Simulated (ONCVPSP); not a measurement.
# Debugging a pseudopotential input (manganese (Mn), ONCVPSP 4.0.1)

Command:

```bash
oncvpsp.x < Mn.dat > Mn.out
```

Input:

```
# ATOM AND REFERENCE CONFIGURATION
# atsym  z   nc   nv     iexc    psfile
  Mn 25.00    4    2  -109134      upf
#
#   n    l    f
    1    0    2.00
    2    0    2.00
    2    1    6.00
    3    0    2.00
    3    1    6.00
    3    2    5.00
#
# PSEUDOPOTENTIAL AND OPTIMIZATION
# lmax
    2
#
#   l,   rc,      ep,       ncon, nbas, qcut
    0    2.10    0.36    5    9    3.00
    1    1.15    0.00    4    7   13.70
    2    1.95    0.00    4    9    7.00
#
# LOCAL POTENTIAL
# lloc, lpopt,  rc(5),   dvloc0
    4    7    1.05    2.00
#
# VANDERBILT-KLEINMAN-BYLANDER PROJECTORs
# l, nproj, debl
    0    2    1.30
    1    1    2.90
    2    2    0.90
#
# MODEL CORE CHARGE
# icmod, fcfact, rcfact
    0    0.00    0.00
#
# LOG DERIVATIVE ANALYSIS
# epsh1, epsh2, depsh
   -4.00    5.00    0.02
#
# OUTPUT GRID
# rlmax, drl
    6.00    0.01
#
# TEST CONFIGURATIONS
# ncnf
    4
# nvcnf
#   n    l    f
    3
    3    1    6.00
    3    2    5.00
    4    0    2.00
#
    3
    3    1    6.00
    3    2    5.00
    4    0    1.00
#
    2
    3    1    6.00
    3    2    4.00
#
    3
    3    1    6.00
    3    2    4.00
    4    0    2.00
#
```

This is an input that runs to its end, with one change: lpopt set to 7. The unchanged file is no sound one. Note: no bound ghost flagged; GHOST(+) flagged for s at 0.95 eV.

Question: How does the run end?

Answer: The program refuses the input: "test_data: must have 1 <= lpopt <= 5".

```
ONCVPSP  (Optimized Norm-Conservinng Vanderbilt PSeudopotential)
scalar-relativistic version 4.0.1

test_data: must have 1 <= lpopt <= 5
ERROR: test_data found   1 ERROR; stopping
```
